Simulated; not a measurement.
Md I, 101 electrons, occupied as [Rn] 5f13 7s2. Method: Dirac Kohn-Sham, PBE, spin-unpolarised, spherical densities, finite nucleus; open shells are shared between the two j in proportion to 2j + 1; Fermi nuclear charge, rms radius 5.89 fm (estimated from 0.836 A^(1/3) + 0.57 fm); computed with a radial shooting solver on a logarithmic mesh with Libxc functionals.

Normalised radial functions P(r) = r R(r) (large component), r in bohr:

r,6s1/2,5f5/2,5f7/2
0.0005825,0.0674,0.0000,0.0000
0.0008021,0.0816,0.0000,0.0000
0.001114,0.0979,0.0000,0.0000
0.001533,0.1148,0.0000,0.0000
0.002112,0.1313,0.0000,0.0000
0.002908,0.1447,0.0000,0.0000
0.004005,0.1506,0.0000,0.0000
0.00556,0.1423,0.0000,0.0000
0.007656,0.1121,0.0001,0.0001
0.01054,0.0527,0.0004,0.0003
0.01452,-0.0365,0.0011,0.0008
0.02016,-0.1421,0.0032,0.0026
0.02776,-0.2145,0.0091,0.0076
0.03823,-0.1895,0.0245,0.0212
0.05264,-0.0229,0.0610,0.0544
0.0725,0.2162,0.1377,0.1255
0.1006,0.2967,0.2751,0.2560
0.1386,0.0164,0.4471,0.4240
0.1909,-0.3775,0.5565,0.5391
0.2628,-0.2780,0.4354,0.4376
0.3649,0.3670,-0.0219,0.0077
0.5025,0.5609,-0.6215,-0.5768
0.692,-0.1841,-1.0104,-0.9747
0.9529,-0.9800,-0.9955,-0.9851
1.312,-1.0040,-0.7223,-0.7352
1.822,-0.5260,-0.4127,-0.4368
2.509,-0.1569,-0.1985,-0.2224
3.455,-0.0248,-0.0805,-0.0985
4.758,-0.0018,-0.0265,-0.0371
6.605,0.0000,-0.0062,-0.0105
9.096,0.0000,-0.0009,-0.0021
12.53,0.0000,-0.0001,-0.0003

6s1/2: eigenvalue -61.310 eV, 5 radial nodes at r = 0.0129, 0.0543, 0.140, 0.306, 0.651 bohr, <r> = 1.23 bohr, 90 % of the charge inside 1.76 bohr. 5f5/2: eigenvalue -6.472 eV, 1 radial node at r = 0.360 bohr, <r> = 1.07 bohr, 90 % of the charge inside 1.72 bohr. 5f7/2: eigenvalue -4.333 eV, 1 radial node at r = 0.366 bohr, <r> = 1.12 bohr, 90 % of the charge inside 1.82 bohr.

Cost: the calculation behind this needed 0.28 s (wall time) on one thread (processor not recorded).
